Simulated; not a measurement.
Values are calculated unless marked as measured or tabulated.
All-electron atom: the cerium ion Ce36+ in [Ne] 3p6 3d4 4s2 (not the ground configuration).

Level of theory: scalar-relativistic Kohn-Sham, exchange-only B88, spin-polarised, spherical densities, finite nucleus; open shells are filled with parallel spins first (spin-orbit coupling, left out, can overturn this in heavy ions); Fermi nuclear charge, rms radius 4.8771 fm (a radial shooting solver on a logarithmic mesh with Libxc functionals).

Energy parts (eV):
total: -212329.84
kinetic: 226412.12
electron-nucleus: -472024.60
Hartree: 37180.65
exchange: -3898.01

Orbitals (lengths in bohr, moments of r in powers of bohr; <r^-3> diverges for s and p1/2):
1s up: occ. 1; eigenvalue (eV) -42178.20; <r^2> 0.0008205; <r^4> 1.773e-06
1s down: occ. 1; eigenvalue (eV) -42178.03; <r^2> 0.0008204; <r^4> 1.773e-06
2s up: occ. 1; eigenvalue (eV) -8297.641; <r^2> 0.01287; <r^4> 0.0002823
2s down: occ. 1; eigenvalue (eV) -8281.661; <r^2> 0.01284; <r^4> 0.0002810
2p up: occ. 3; eigenvalue (eV) -7636.765; <r^2> 0.01023; <r^4> 0.0002049; <r^-3> 8074
2p down: occ. 3; eigenvalue (eV) -7624.559; <r^2> 0.01019; <r^4> 0.0002036; <r^-3> 8100
3p up: occ. 3; eigenvalue (eV) -2770.331; <r^2> 0.07512; <r^4> 0.008619; <r^-3> 1924
3p down: occ. 3; eigenvalue (eV) -2750.558; <r^2> 0.07563; <r^4> 0.008742; <r^-3> 1904
3d up: occ. 4; eigenvalue (eV) -2515.548; <r^2> 0.05976; <r^4> 0.006012; <r^-3> 273.9
3d down: occ. 0; eigenvalue (eV) -2491.521; <r^2> 0.06028; <r^4> 0.006135; <r^-3> 272.5
4s up: occ. 1; eigenvalue (eV) -1485.957; <r^2> 0.2876; <r^4> 0.1137
4s down: occ. 1; eigenvalue (eV) -1481.029; <r^2> 0.2895; <r^4> 0.1151

The highest occupied level is 4s down at -1481.0 eV. The configuration is held as typed, so some empty levels lie below it. The electron density at the nucleus is 3.912e+05 e/bohr^3 (large components only).

Timing: the calculation behind this took 0.13 s on one thread (processor not recorded).
